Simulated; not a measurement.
Results of a calculation; reference values are marked as such.
Ru2+, 42 electrons, occupied as [Ar] 3d10 4s1 4p6 4d6 5d1 (not the ground configuration).

Level of theory: scalar-relativistic Kohn-Sham, LDA (Slater exchange, Perdew-Wang correlation), spin-polarised, spherical densities, point nucleus; open shells are filled with parallel spins first (spin-orbit coupling, left out, can overturn this in heavy ions) (a radial shooting solver on a logarithmic mesh with Libxc functionals).

Energy parts (eV):
| part | energy |
|---|---|
| total | -123051.974 |
| kinetic | 127212.448 |
| electron-nucleus | -295710.697 |
| Hartree | 48926.645 |
| exchange-correlation | -3480.371 |

Orbitals (lengths in bohr, moments of r in powers of bohr; <r^-3> diverges for s and p1/2; r(max) is where P^2 peaks; r(90%) holds 90 % of the orbital's charge):
1s up: occ. 1; eigenvalue (eV) -21941.92; r(max) 0.02174; r(90%) 0.0600; <r^4> 5.929e-06
1s down: occ. 1; eigenvalue (eV) -21941.61; r(max) 0.02174; r(90%) 0.0600; <r^4> 5.929e-06
2s up: occ. 1; eigenvalue (eV) -3183.570; r(max) 0.1231; r(90%) 0.225; <r^4> 0.001080
2s down: occ. 1; eigenvalue (eV) -3182.668; r(max) 0.1230; r(90%) 0.225; <r^4> 0.001080
2p up: occ. 3; eigenvalue (eV) -2856.665; r(max) 0.09825; <r^-3> 2997; r(90%) 0.207; <r^4> 0.0007723
2p down: occ. 3; eigenvalue (eV) -2855.912; r(max) 0.09824; <r^-3> 2997; r(90%) 0.207; <r^4> 0.0007720
3s up: occ. 1; eigenvalue (eV) -586.8626; r(max) 0.3620; r(90%) 0.595; <r^4> 0.05355
3s down: occ. 1; eigenvalue (eV) -586.0357; r(max) 0.3621; r(90%) 0.595; <r^4> 0.05333
3p up: occ. 3; eigenvalue (eV) -479.4618; r(max) 0.3550; <r^-3> 514.7; r(90%) 0.609; <r^4> 0.05817
3p down: occ. 3; eigenvalue (eV) -478.5762; r(max) 0.3551; <r^-3> 514.9; r(90%) 0.608; <r^4> 0.05783
3d up: occ. 5; eigenvalue (eV) -306.1012; r(max) 0.3005; <r^-3> 69.40; r(90%) 0.612; <r^4> 0.05975
3d down: occ. 5; eigenvalue (eV) -305.0328; r(max) 0.3006; <r^-3> 69.47; r(90%) 0.611; <r^4> 0.05911
4s up: occ. 1; eigenvalue (eV) -108.1340; r(max) 0.9088; r(90%) 1.46; <r^4> 1.948
4s down: occ. 0; eigenvalue (eV) -103.9559; r(max) 0.9065; r(90%) 1.46; <r^4> 1.962
4p up: occ. 3; eigenvalue (eV) -77.6105; r(max) 0.9724; <r^-3> 83.92; r(90%) 1.62; <r^4> 2.953
4p down: occ. 3; eigenvalue (eV) -73.4537; r(max) 0.9707; <r^-3> 83.84; r(90%) 1.63; <r^4> 3.024
4d up: occ. 5; eigenvalue (eV) -33.6870; r(max) 1.153; <r^-3> 7.201; r(90%) 2.18; <r^4> 9.741
4d down: occ. 1; eigenvalue (eV) -29.9593; r(max) 1.161; <r^-3> 6.911; r(90%) 2.25; <r^4> 11.12
5s up: occ. 0; eigenvalue (eV) -24.2389; r(max) 2.281; r(90%) 3.68; <r^4> 78.45
5s down: occ. 0; eigenvalue (eV) -22.3175; r(max) 2.325; r(90%) 3.77; <r^4> 86.42
5p up: occ. 0; eigenvalue (eV) -17.6704; r(max) 2.676; <r^-3> 10.85; r(90%) 4.40; <r^4> 158.0
5p down: occ. 0; eigenvalue (eV) -16.0613; r(max) 2.742; <r^-3> 10.03; r(90%) 4.53; <r^4> 178.9
5d up: occ. 1; eigenvalue (eV) -9.7573; r(max) 3.985; <r^-3> 0.7714; r(90%) 6.35; <r^4> 689.5
5d down: occ. 0; eigenvalue (eV) -8.6354; r(max) 4.176; <r^-3> 0.7025; r(90%) 6.77; <r^4> 883.6

The highest occupied level is 5d up at -9.757 eV. The configuration is held as typed, so some empty levels lie below it. Summed over all electrons, <r^2> = 48.81 bohr^2, which gives a Langevin (diamagnetic) susceptibility term of -38.7 x 10^-6 cm^3/mol.

The calculation behind this took 0.24 s of wall time on one thread (processor not recorded).
